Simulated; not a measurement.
Correlation energies from several functionals, in hartree. Species: C3+ [He] 2s1; Tl3+ [Xe] 4f14 5d10; Te+ [Kr] 4d10 5s2 5p3; Bk82+ [Ne] 3s2 3p3; P4+ [Ne] 3s1. All-electron calculation, non-relativistic Kohn-Sham, exchange-only LDA, spin-polarised, spherical densities, point nucleus. Program: a radial shooting solver on a logarithmic mesh with Libxc functionals. Every spin shell is full or empty, so the densities are truly spherical. Functionals are evaluated on that one density, not self-consistently.

functional        C3+     Tl3+      Te+     Bk82+       P4+
PW92         -0.20265  -8.3050  -4.8937   -2.0635  -0.93557
VWN5         -0.20364  -8.3390  -4.9155   -2.0686  -0.94037
PZ           -0.20183  -8.3118  -4.8905   -2.0592  -0.93270
Wigner       -0.11262  -4.2505  -2.6601  -0.76215  -0.55024
Chachiyo     -0.19905  -8.2162  -4.8288   -2.0412  -0.92011
PBE         -0.056219  -4.8907  -2.7314  -0.66711  -0.40635
LYP         -0.071141  -4.3060  -2.5806  -0.78454  -0.46499
AM05         -0.17732  -7.8328  -4.5636   -1.8805  -0.84467
OP (B88)    -0.075802  -4.2384  -2.5013  -0.74967  -0.45177
TPSS        -0.054407  -4.8882  -2.7317  -0.67445  -0.40784
revTPSS     -0.057047  -4.9259  -2.7644  -0.68124  -0.41699
r2SCAN      -0.054713  -4.9172  -2.7476  -0.70529  -0.40910
B95         -0.072840  -6.0820  -3.3332   -1.1834  -0.49610
Tao-Mo      -0.039096  -4.7833  -2.6387  -0.62573  -0.36870

Cost: 5 timed runs behind this took 0.06 to 0.22 s of wall time each (median 0.09 s), on one thread (processor not recorded).
